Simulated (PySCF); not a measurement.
Isomers of C4H6F2O2Si, mass 152.011 u with the commonest isotopes. The calculation used CAM-B3LYP/def2-SVPD in PySCF (dipole) on a GFN2-xTB geometry, gas phase. One conformer each, none proved a minimum here; rigid rotors.

Question: Order these by rotational constant C, smallest first.
A. `[O:1]=[C:2]([OH:3])/[CH:4]=[C:5](\[F:6])[CH2:7][SiH2:8][F:9]` with O1–C2–O3–H 0°, O1–C2–C4–C5 -1°, C4–C5–C7–Si8 -104°, C5–C7–Si8–F9 179°
B. `[O:1]=[C:2]1[CH2:3][O:4][C@@H:5]([SiH2:6][F:7])[C@H:8]1[F:9]` with O4–C5–Si6–F7 -173°, O1–C2–C3–O4 177°, C2–C3–O4–C5 23°, C3–O4–C5–Si6 -156°, O4–C5–C8–F9 -88°
C. `[O:1]=[C:2]1[CH2:3][CH:4]([O:5][SiH:6]([F:7])[F:8])[CH2:9]1` with C3–C4–O5–Si6 151°, C4–O5–Si6–F7 -65°, O1–C2–C3–C4 -169°, C2–C3–C4–O5 -128°, C3–C4–C9–C2 8°, O1–C2–C9–C4 169°
D. `[O:1]=[CH:2][C@@H:3]1[O:4][CH2:5][C@@H:6]([F:7])[Si@@H:8]1[F:9]` with O1–C2–C3–O4 -164°, C2–C3–O4–C5 -164°, C3–O4–C5–C6 51°, O4–C5–C6–F7 -150°, C5–C6–Si8–F9 115°
E. `[CH2:1]=[C:2]1[O:3][SiH2:4][C@@H:5]([CH:6]([F:7])[F:8])[O:9]1` with Si4–C5–C6–F7 37°

Answer: A (503.9 MHz), C (622.9 MHz), B (751.8 MHz), D (804.9 MHz), E (895.9 MHz).

Question: Order these by radius of gyration √(Σ m r²/M), largest first.
A. `[O:1]=[CH:2][C@@H:3]1[O:4][CH2:5][C@@H:6]([F:7])[Si@@H:8]1[F:9]` with O1–C2–C3–O4 -164°, C2–C3–O4–C5 -164°, C3–O4–C5–C6 51°, O4–C5–C6–F7 -150°, C5–C6–Si8–F9 115°
B. `[O:1]=[C:2]1[CH2:3][CH:4]([O:5][SiH:6]([F:7])[F:8])[CH2:9]1` with C3–C4–O5–Si6 151°, C4–O5–Si6–F7 -65°, O1–C2–C3–C4 -169°, C2–C3–C4–O5 -128°, C3–C4–C9–C2 8°, O1–C2–C9–C4 169°
C. `[CH2:1]=[C:2]1[O:3][SiH2:4][C@@H:5]([CH:6]([F:7])[F:8])[O:9]1` with Si4–C5–C6–F7 37°
D. `[O:1]=[C:2]1[CH2:3][O:4][C@@H:5]([SiH2:6][F:7])[C@H:8]1[F:9]` with O4–C5–Si6–F7 -173°, O1–C2–C3–O4 177°, C2–C3–O4–C5 23°, C3–O4–C5–Si6 -156°, O4–C5–C8–F9 -88°
E. `[O:1]=[C:2]([OH:3])/[CH:4]=[C:5](\[F:6])[CH2:7][SiH2:8][F:9]` with O1–C2–O3–H 0°, O1–C2–C4–C5 -1°, C4–C5–C7–Si8 -104°, C5–C7–Si8–F9 179°

Answer: E (2.616 Å), B (2.363 Å), D (2.161 Å), A (2.104 Å), C (2.028 Å).

Question: Order these by out-of-plane moment Σ m c² = (Ia + Ib − Ic)/2, largest first.
A. `[O:1]=[CH:2][C@@H:3]1[O:4][CH2:5][C@@H:6]([F:7])[Si@@H:8]1[F:9]` with O1–C2–C3–O4 -164°, C2–C3–O4–C5 -164°, C3–O4–C5–C6 51°, O4–C5–C6–F7 -150°, C5–C6–Si8–F9 115°
B. `[O:1]=[C:2]1[CH2:3][O:4][C@@H:5]([SiH2:6][F:7])[C@H:8]1[F:9]` with O4–C5–Si6–F7 -173°, O1–C2–C3–O4 177°, C2–C3–O4–C5 23°, C3–O4–C5–Si6 -156°, O4–C5–C8–F9 -88°
C. `[CH2:1]=[C:2]1[O:3][SiH2:4][C@@H:5]([CH:6]([F:7])[F:8])[O:9]1` with Si4–C5–C6–F7 37°

Answer: C (61.27 u·Å²), A (44.95 u·Å²), B (37.38 u·Å²).

| SMILES | point group | Ia (u·Å²) | Ib (u·Å²) | Ic (u·Å²) | κ | μa (D) | μb (D) | μc (D) |
| --- | --- | --- | --- | --- | --- | --- | --- | --- |
| O=C1CO[C@@H]([SiH2]F)[C@H]1F | C1 | 178.92 | 568.11 | 672.27 | -0.87 | 0.41 | 2.36 | 0.76 |
| C=C1O[SiH2][C@@H](C(F)F)O1 | C1 | 206.42 | 480.20 | 564.09 | -0.80 | 0.66 | 1.06 | 1.36 |
| O=C1CC(O[SiH](F)F)C1 | C1 | 144.67 | 741.48 | 811.32 | -0.96 | 0.96 | 1.10 | 3.00 |
| O=C(O)/C=C(\F)C[SiH2]F | C1 | 141.34 | 936.96 | 1002.95 | -0.98 | 0.56 | 2.03 | 0.52 |
| O=C[C@@H]1OC[C@@H](F)[Si@@H]1F | C1 | 224.51 | 493.27 | 627.89 | -0.70 | 2.33 | 1.02 | 0.07 |

Cost: 5 timed runs behind this (TDDFT CAM-B3LYP/def2-SVPD; inputs of 15 atoms) took 2.2 to 2.5 min of wall time each (median 2.2 min), on one thread of Arm Neoverse N1. The hosts were shared with other jobs, which can slow a run.
